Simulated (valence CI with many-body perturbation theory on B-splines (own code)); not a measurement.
**At53+: one-electron terms**

Method: configuration interaction combined with many-body perturbation theory (CI+MBPT): four valence electrons over a frozen Dirac-Fock core [Ar] 3d10, radial functions for each j: 11 s, 11 p, 10 d, 8 f, 5 g, 2 h, with the one-electron correlation potential Σ1, the two-electron term Σ2, the three-electron term Σ3, Breit, model QED; selected CI, second order for the rest, scaled by the run's own slope (own B-spline code, finite nucleus).

The last digits are not significant, and no measured levels were compared; by estimate large intervals hold to a few tenths of a per cent, small ones and those within an open d or f shell to about a per cent. Among the levels kept, up to 420 cm⁻¹ of a level comes from second order outside the variational space, and about a tenth of that is noise between levels of different J, which matters for small intervals.

These are the spectroscopic orbitals of the CI (the correlating ones are not listed), shaped by the core and the other valence electrons. h is the expectation value of the core's Dirac-Fock operator, without the valence repulsion; Σ1 is computed up to l = 3 at one energy for each symmetry, that of its lowest orbital but kept below the first core excitation, so for empty shells it is not the orbital's own correlation shift; Breit and QED include the response of the core.

```
Orbital  h (hartree)  Σ1 (cm⁻¹)  Breit (cm⁻¹)  QED (cm⁻¹)  ⟨r⟩ (bohr)
  4s1/2      -134.27     -15814         26131       19923      0.3243
  5s1/2      -80.811      -5824         11785        9236      0.5408
  6s1/2      -53.977      -2846          6171        4957      0.8145
  7s1/2        -38.6      -1629          3680        2976       1.143
  8s1/2      -28.969      -1026          2373        1926       1.527
  9s1/2       -22.54       -690          1619        1318       1.966
  4p1/2      -129.61     -17111         40908        1809      0.3194
  5p1/2      -78.521      -6340         18615         852      0.5411
  6p1/2      -52.701      -3147          9894         467      0.8185
  7p1/2      -37.818      -1816          5952         283       1.151
  8p1/2      -28.457      -1149          3859         185       1.539
  9p1/2      -22.186       -776          2644         127       1.982
  4p3/2      -121.78     -13972         22498        3144      0.3416
  5p3/2      -74.806      -5542         10427        1489      0.5693
  6p3/2      -50.648      -2833          6296         822      0.8528
  7p3/2      -36.565      -1661          3821         501       1.191
  8p3/2      -27.636      -1063          2494         328       1.585
  9p3/2       -21.62       -723          1717         227       2.035
  4d3/2      -114.83     -16508         18519        -807      0.3273
  5d3/2      -71.456      -6353          8696        -351      0.5624
  6d3/2      -48.784      -3235          4782        -187      0.8522
  7d3/2      -35.422      -1896          2919        -111       1.197
  8d3/2      -26.885      -1213          1913       -72.1       1.598
  4d5/2      -113.17     -15276         11812        45.3      0.3332
  5d5/2      -70.644      -5881          5327        52.7      0.5697
  6d5/2      -48.326      -2998          2944        38.0      0.8609
  7d5/2      -35.138      -1759          1781        26.4       1.208
  8d5/2      -26.697      -1127          1161        18.6       1.610
  4f5/2      -105.85     -15742          8088        -623      0.2997
  5f5/2      -67.366      -5135          3439        -294      0.5445
  6f5/2      -46.541      -2565          1802        -164      0.8427
  7f5/2      -34.053      -1508          1075        -101       1.196
  4f7/2      -105.37     -14824          3662        -274      0.3022
  5f7/2      -67.098      -4855          1602        -118      0.5475
  6f7/2      -46.382      -2438           869       -63.0      0.8462
  7f7/2      -33.952      -1439           526       -38.0       1.200
  5g7/2      -65.328                      410       -76.1      0.4955
  6g7/2      -45.393                      331       -51.9      0.7976
  7g7/2      -33.343                      231       -35.2       1.155
  5g9/2      -65.214                     31.2         3.6      0.4970
  6g9/2      -45.325                     27.1        -5.2      0.7993
  7g9/2        -33.3                     17.1        -5.5       1.157
  6h9/2      -45.122                                           0.7170
 6h11/2      -45.079                                           0.7181
```

Among the shells of the start configuration 4s2 4p2, Σ1 is largest in size for 4p1/2, where it is 0.060 % of h.

Lowest root of each symmetry, sizes in configuration state functions:

| J | Parity | Roots | Reference | Variational | Second order | Change by selected CI (cm⁻¹) | Change by second order (cm⁻¹) |
| --- | --- | --- | --- | --- | --- | --- | --- |
| 0 | even | 11 | 43 | 20392 | 50147 | -6325 | 0 |
| 1 | even | 18 | 88 | 32000 | 211541 | -5480 | -29 |
| 2 | even | 27 | 127 | 32000 | 366255 | -6098 | -99 |
| 3 | even | 19 | 108 | 31999 | 431042 | -7558 | -144 |
| 4 | even | 13 | 91 | 31996 | 416979 | -12105 | -194 |
| 5 | even | 4 | 52 | 31983 | 313341 | -6370 | -34 |
| 0 | odd | 8 | 44 | 22517 | 67684 | -5525 | -2 |
| 1 | odd | 21 | 119 | 31999 | 241990 | -6167 | -47 |
| 2 | odd | 27 | 157 | 32000 | 372534 | -4986 | -114 |
| 3 | odd | 24 | 157 | 31999 | 431602 | -8138 | -214 |
| 4 | odd | 16 | 129 | 31999 | 454281 | -7042 | -193 |
| 5 | odd | 7 | 87 | 32000 | 354397 | -9464 | -151 |
| 6 | odd | 2 | 46 | 25932 | 236427 | -11044 | -28 |

Timing: a run of the calculation behind this needed 2.8 min of wall time on one thread of Arm Neoverse V1. The host was shared with other jobs, which can slow a run.
